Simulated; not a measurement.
Reactions of `CC(C)C(C)C(C)C`.

Calculated with an electronic-structure code (gas phase, PBE0-D4/def2-TZVP geometries, no zero-point term in ΔE). CBS: MP2 limit from def2 TZ/QZ plus the TZ coupled-cluster correction, frozen cores. This one scheme is used for every species. DFT in def2-TZVPP. Triplets are unrestricted, without spin–orbit coupling. def2 core potentials past Kr. For Ge, In, Se outer-core shells are correlated without core-valence functions, which leaves a few kJ/mol of doubt a bond. Scalar relativity is left out up to krypton. Each species was taken in one conformer, which may not be the lowest.

```csv
reaction,r2SCAN-D4 (eV),B2PLYP (eV),HF/CBS(def2) (eV),MP2/CBS(def2) (eV)
`CC(C)C(C)C(C)C` + `O[SiH](O)N[SiH2]F` → `CN([SiH2]F)[SiH](O)O` + `CC(C)CC(C)C`,0.30,0.27,0.20,0.38
`CC(C)C(C)C(C)C` + H₂O → `CC(C)C(C)O` + `CCC`,0.13,0.07,-0.15,0.38
`CC(C)C(C)C(C)C` + `[CH3][Al]([NH2])[Cl]` → `C[NH][Al]([CH3])[Cl]` + `CCC(C)C(C)C`,0.37,0.32,0.24,0.46
`CC(C)C(C)C(C)C` + `OC(O)[SeH]` → `COC(O)[SeH]` + `CC(C)CC(C)C`,0.28,0.19,0.02,0.35
`CC(C)C(C)C(C)C` + `[NH2][InH][Cl]` → `CC(C)[NH][InH][Cl]` + `CCC(C)C`,0.06,0.01,-0.07,0.13
`CC(C)C(C)C(C)C` + `O[SiH](F)[O][GeH3]` → `CO[SiH](F)[O][GeH3]` + `CCC(C)C(C)C`,0.48,0.43,0.27,0.62
`CC(C)C(C)C(C)C` + `CCCCC` → `CCC(CC)C(C)C` + `CCC(C)C`,-0.09,-0.08,-0.06,-0.10
`CC(C)C(C)C(C)C` + HCl → `CC(C)Cl` + `CCC(C)C`,-0.11,-0.19,-0.35,0.00
`CC(C)C(C)C(C)C` → `CCC(C)C(C)C` + `[CH2]` (triplet),4.20,4.30,2.81,4.61
```

(1) Give the CCSD(T)/CBS values in the same order. (An estimate is asked.)

Largest T1 diagnostic: 0.014, for `[NH2][InH][Cl]`.

Results:

(1) Computed: 0.34, 0.29, 0.41, 0.30, 0.09, 0.54, -0.09, -0.02, 4.46 eV.

Wall times of runs on species here (2 to 26 atoms): PBE0-D4/def2-TZVPP single point (22 runs), 0.2 to 21 s each on 2 to 6 threads, plus one NVIDIA H100 GPU for 11 of the runs; PBE0-D4/def2-TZVP vibrational analysis (12 runs), 0.8 s to 3.4 min each on 2 to 4 threads, plus one NVIDIA H100 GPU for one of the runs. They ran on various AMD EPYC, Arm Neoverse and Intel Xeon processors (where recorded). Some hosts and some GPUs were shared, and the program was a development build.
